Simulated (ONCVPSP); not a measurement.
## Plane-wave convergence, ONCV potential for Ga (Z = 31)

Ga, optimised norm-conserving Vanderbilt (ONCV), made with ONCVPSP 4.0.1 (PBE, fully relativistic). Core [Ne], reference 3s2 3p6 3d10 (charge +3). Waves: 3s: rc 1.05 bohr, ncon 4, nbas 8, qcut 8.8 1/bohr, 2 projectors, debl 2.8 Ha; 3p: rc 1.00 bohr, ncon 4, nbas 8, qcut 17.3 1/bohr, 2 projectors, debl 3.5 Ha; 3d: rc 1.00 bohr, ncon 4, nbas 9, qcut 19.1 1/bohr, 1 projector. Local part: polynomial inside 0.75 bohr (lpopt 5, dvloc0 4 Ha). Core correction: Teter function, fcfact 5.5, rcfact 1.45.

Open shells are filled in proportion to 2j + 1.

In the s channel the program set the typed energies aside and used -6.678, 0.250 Ha. In the p channel the program set the typed energies aside and used -4.824, 0.250 Ha (j = l + 1/2; the other j can differ).

For each optimised wave give the share of its norm inside rc, the residual kinetic energy above qcut (Ha) and the cutoffs (Ha) for errors of 10, 1, 0.1 and 0.01 mHa per electron.

```
               wave  norm inside rc  residual KE  10 mHa  1 mHa  0.1 mHa  0.01 mHa
                 3s           0.933      4.3e-04    14.9   34.0    130.8     169.4
      s projector 2           0.015      1.5e-04    10.4   25.7     41.8     171.9
           3p j=3/2           0.875      1.5e-08    44.3   56.2     66.5      74.8
p projector 2 j=3/2           0.013      6.2e-10    26.9   40.2     51.5      61.4
           3p j=1/2           0.884      1.5e-08    46.4   59.2     70.8      80.6
p projector 2 j=1/2           0.013      6.1e-10    27.9   41.7     53.8      63.8
           3d j=5/2           0.754      9.0e-09   101.8  122.0    138.7     152.6
           3d j=3/2           0.759      9.2e-09   102.0  122.2    138.9     152.8
```

The occupied waves need 122 Ha and 139 Ha for 1 and 0.1 mHa. 1 of 4 tests not solved or not reliable.

Cost: the ONCVPSP run behind this needed 6.6 s of wall time on one thread (processor not recorded).
